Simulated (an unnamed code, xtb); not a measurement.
# Isomers of CH8GeOSi2 in order of energy

4 gas-phase structures of CH8GeOSi2, from a drawn sample of its isomers (lower ones may exist). Each was relaxed with GFN2-xTB:

A. `[SiH3][Ge@@H]1[CH2]O[SiH2]1`, a singlet
B. `[SiH3][Si@@H]1O[CH2][GeH2]1`, a singlet
C. `C1[O][GeH2][SiH2][SiH2]1`, a singlet
D. `[SiH3][Si@@H]1C[O][GeH2]1`, a singlet

Which do you expect lowest at r2SCAN-D4/def2-SVP, and how would the others follow?

Calculated order at r2SCAN-D4/def2-SVP: C (0.0), A (3.8), B (10.4), D (16.2) kcal/mol. CCSD(T)/def2-SVP + ΔMP2/def2-TZVPP after further relaxation puts A lowest instead.

Energies above the lowest of each column, in kcal/mol; the last columns are at B3LYP/def2-SVP geometries (a dash: not run or not comparable):

```json
{"structure": "C", "GFN2-xTB": "17.7", "HF/STO-3G": "0.0", "r2SCAN-D4/def2-SVP": "0.0", "B3LYP/def2-SVP": "0.0", "CCSD(T)/def2-SVP + ΔMP2/def2-TZVPP": "1.8"}
{"structure": "A", "GFN2-xTB": "0.0", "HF/STO-3G": "18.7", "r2SCAN-D4/def2-SVP": "3.8", "B3LYP/def2-SVP": "1.3", "CCSD(T)/def2-SVP + ΔMP2/def2-TZVPP": "0.0"}
{"structure": "B", "GFN2-xTB": "13.4", "HF/STO-3G": "25.7", "r2SCAN-D4/def2-SVP": "10.4", "B3LYP/def2-SVP": "6.0", "CCSD(T)/def2-SVP + ΔMP2/def2-TZVPP": "5.5"}
{"structure": "D", "GFN2-xTB": "31.2", "HF/STO-3G": "24.0", "r2SCAN-D4/def2-SVP": "16.2", "B3LYP/def2-SVP": "15.0", "CCSD(T)/def2-SVP + ΔMP2/def2-TZVPP": "–"}
```

CCSD(T)/def2-SVP + ΔMP2/def2-TZVPP puts A lowest of those it was run on; HF/STO-3G picks C, r2SCAN-D4/def2-SVP picks C, B3LYP/def2-SVP picks C. CCSD(T)/def2-SVP + ΔMP2/def2-TZVPP orders those it was run on as A (0.0), C (1.8), B (5.5) kcal/mol. Flexible structures stand in one conformer each, not always the lowest. B keeps a small imaginary mode. Frequencies (GFN2-xTB) were run for A, B, C alone. The ΔMP2 step shifts differences by up to 4.6 kcal/mol, which makes them less sure. ΔMP2 is the change of the MP2 energy from the smaller to the larger basis.

Over these structures GFN2-xTB departs from r2SCAN-D4/def2-SVP by 8.4 kcal/mol on average once a common shift is removed. The r2SCAN-D4/def2-SVP energy: about 2.1 s on a shared host (unnamed code).

Hardware used for the timed runs behind this: 4 threads of Arm Neoverse V1. The machines were shared, and the unnamed code was a development build.
